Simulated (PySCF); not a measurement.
## The 26-electron isoelectronic series, non-relativistic

Calculated with PySCF 2.14 from differences of total energies of unrestricted determinants, without spin-orbit coupling. Each ion has its own even-tempered basis scaled to its charge (17s11p8d4f4g for the first); frozen: [Ne]. Ionisation energies in eV.

```csv
ion,configuration,UHF,LDA,PBE,PBE0,r2SCAN,MP2 (outer shells),"NIST (with spin-orbit, Breit and QED)"
Ru¹⁸⁺,[Ar] 3d8 (3F),786.89,788.82,788.37,788.52,789.11,788.49,784 ± 3 (t)
Sn²⁴⁺,[Ar] 3d8 (3F),1274.8,1276.4,1276.0,1276.3,1277.0,1276.4,1269 ± 4 (t)
Xe²⁸⁺,[Ar] 3d8 (3F),1661.1,1662.4,1662.1,1662.4,1663.2,1662.6,1653 ± 4 (t)
Nd³⁴⁺,[Ar] 3d8 (3F),2331.6,2332.5,2332.3,2332.7,2333.7,2333.0,2321 ± 5 (t)
Dy⁴⁰⁺,[Ar] 3d8 (3F),3111.4,3112.0,3111.8,3112.3,3113.4,3112.8,3098 ± 4 (t)
Hf⁴⁶⁺,[Ar] 3d8 (3F),4000.3,4000.5,4000.5,4001.0,4002.3,4001.7,3984 ± 4 (t)
Pt⁵²⁺,[Ar] 3d8 (3F),4998.4,4998.3,4998.3,4998.9,5000.4,4999.8,4980 ± 4 (t)
Po⁵⁸⁺,[Ar] 3d8 (3F),6105.5,6104.9,6105.0,6105.7,6107.3,6106.8,6084 ± 6 (t)
Th⁶⁴⁺,[Ar] 3d8 (3F),7321.6,7320.6,7320.9,7321.7,7323.4,7323.0,7299 ± 24 (t)
Pu⁶⁸⁺,[Ar] 3d8 (3F),8192.8,8191.6,8191.9,8192.8,8194.6,8194.2,8170 ± 50 (t)
Fm⁷⁴⁺,[Ar] 3d8 (3F),9590.5,9588.9,9589.3,9590.2,9592.3,9591.8,9570 ± 90 (t)
Sg⁸⁰⁺,[Ar] 3d8 (3F),11097.2,11095.1,11095.7,11096.7,11098.9,11098.5,11080 ± 150 (t)
```

Each ion has its own basis, so a series isn't perfectly smooth.

NIST values marked (s) are semi-empirical, (t) theoretical. Open shells are high-spin determinants of the terms that Hund's rules give; for the heavier ions, far from LS coupling, these are not the ground levels.

All relativistic terms are absent from the calculated values; where these lie close to NIST, scalar and spin-orbit shifts of opposite sign can cancel.
